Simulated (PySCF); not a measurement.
## Ionisation and electron attachment of `C[As](C)P1CC=CC1` (C6H12AsP)

Molecule: `C[As](C)P1CC=CC1` (C6H12AsP). Atom numbers as in the mapped SMILES `[CH3:1][As:2]([CH3:3])[P:4]1[CH2:5][CH:6]=[CH:7][CH2:8]1`.

These are calculated values, CAM-B3LYP-D3(BJ)/ma-def2-SVP in PySCF (grid level 2) at geometries from GFN2-xTB. Thermal corrections: GFN2-xTB frequencies, unscaled, ideal gas at 298.15 K and 1 bar, quasi-RRHO entropy.

Frontier levels of the parent: HOMO -7.28 eV, LUMO 0.62 eV.

Oxidation to the radical cation:
```
Vertical ionisation energy (electronic)              : 7.90 eV
Adiabatic ionisation energy (with zero-point energy) : 7.44 eV
Adiabatic, electronic part                           : 7.48 eV
Vertical gap at the product's structure              : 7.37 eV
⟨S²⟩ of the product                                  : 0.768
Largest spin populations                             : P4 0.50, As2 0.39
Largest changes of atomic charge                     : P4 0.30, As2 0.27
Potential in acetonitrile                            : 5.40 V absolute (solvation -17 → -210 kJ/mol)
```

Vertical electron affinity to the radical anion: -1.00 eV. The extra electron is not bound at this structure, the number hangs on the basis, and the ion was not relaxed.

Solvents are IEF-PCM continua (electrostatics only, gas-phase structures); absolute potentials refer to an electron at rest in vacuum.

Caveats: ma-def2-SVP is a small basis, whose errors can reach tens of kJ/mol; spin-orbit coupling is left out of the energies, which matters for open shells on the heavier atoms; atoms from Ga to Kr are treated without relativity.

Hardware: 1 thread of Intel Xeon @ 2.50GHz, shared with other jobs. Command: `OMP_NUM_THREADS=1 python redox_run.py task.json out`. Structures, frequencies and single points: 18 min.
